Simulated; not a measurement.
Values are calculated unless marked as measured or tabulated.
Cf III, 96 electrons, occupied as [Rn] 5f8.5 7s1.5 (fractional occupations, a model configuration).

Code: a radial shooting solver on a logarithmic mesh with Libxc functionals. Model: scalar-relativistic Kohn-Sham, PBE, spin-unpolarised, spherical densities, finite nucleus; Fermi nuclear charge, rms radius 5.84 fm (estimated from 0.836 A^(1/3) + 0.57 fm).

Energy parts (hartree):
total: -32911.9219
kinetic: 39783.7168
electron-nucleus: -84223.2099
Hartree: 12056.4674
exchange-correlation: -528.8962

Orbitals (lengths in bohr, moments of r in powers of bohr):
orbital  occ.  eigenvalue (hartree)       <r^4>
1s          2             -4979.930   1.389e-07
2s          2             -955.2110  0.00001841
2p          6             -775.1492  0.00001794
3s          2             -246.6803   0.0006471
3p          6             -197.4129   0.0008122
3d         10             -158.6801   0.0006330
4s          2             -65.77442     0.01265
4p          6             -49.71765     0.01816
4d         10             -34.97004     0.02239
4f         14             -19.86797     0.02334
5s          2             -15.67712      0.2099
5p          6             -10.55986      0.3524
5d         10              -5.55883      0.6802
5f        8.5              -1.00327       4.430
6s          2              -2.89032       4.800
6p          6              -1.65771       11.91
7s        1.5              -0.66054       167.6

The highest occupied level is 7s at -17.974 eV. Summed over all electrons, <r^2> = 64.13 bohr^2, which gives a Langevin (diamagnetic) susceptibility term of -50.8 x 10^-6 cm^3/mol. The electron density at the nucleus is 1.149e+07 e/bohr^3 (large components only).

Timing: the run behind this took 0.14 s of wall time on one thread (processor not recorded).
